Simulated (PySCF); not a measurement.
All of these have the formula C7H4N2. The calculation used TDDFT CAM-B3LYP/def2-SVPD, vertical, gas phase, core orbitals frozen in the response in PySCF 2.14.0, density-fitted response routines. Geometries: GFN2-xTB; one conformer of each isolated species. Triplets are in the Tamm–Dancoff approximation.

Question: Rank by computed LUMO energy, highest first.
A. `c1c[nH]cc1C#CC#N`
B. `N#CC/C=C1C=C/1C#N`
C. `C1(=CC=C(C1)C#N)C#N`
D. `CC#C/C(C#N)=C/C#N`

Answer: A (-0.31 eV), B (-1.71 eV), C (-1.98 eV), D (-2.16 eV).

| SMILES | LUMO (eV) | HOMO (eV) | S1 (eV) | f (S1) | gap (eV) | S1 mainly |
| --- | --- | --- | --- | --- | --- | --- |
| N#CC#Cc1cc[nH]c1 | -0.31 | -8.03 | 4.50 | 0.000 | 7.72 | H→L+1 (79%) |
| N#CC/C=C1C=C/1C#N | -1.71 | -8.47 | 3.81 | 0.069 | 6.76 | H→L (97%) |
| N#CC1=CC=C(C#N)C1 | -1.98 | -8.84 | 4.29 | 0.343 | 6.85 | H→L (97%) |
| CC#C/C(C#N)=C/C#N | -2.16 | -9.11 | 4.50 | 0.000 | 6.95 | H-1→L (96%) |

H and L stand for HOMO and LUMO.

- `N#CC#Cc1cc[nH]c1`: Löwdin shares by element: HOMO carbon 64% or more (atoms not listed hold the other 36%); LUMO carbon 48% or more, nitrogen 15% or more (atoms not listed hold the other 37%).
- `N#CC/C=C1C=C/1C#N`: Löwdin shares by element: HOMO carbon 79% or more (atoms not listed hold the other 21%); LUMO carbon 69% or more, nitrogen 19% or more.
- `N#CC1=CC=C(C#N)C1`: Löwdin shares by element: HOMO carbon 60% or more (atoms not listed hold the other 40%); LUMO carbon 58% or more (atoms not listed hold the other 42%).
- `CC#C/C(C#N)=C/C#N`: Löwdin shares by element: HOMO carbon 68% or more (atoms not listed hold the other 32%); LUMO carbon 53% or more, nitrogen 11% or more (atoms not listed hold the other 36%).

Cost: 4 timed runs behind this (TDDFT CAM-B3LYP/def2-SVPD; inputs of 13 atoms) took 40 to 83 s of wall time each, on one thread of Arm Neoverse N1 or Arm Neoverse V2. The hosts were shared with other jobs, which can slow a run.
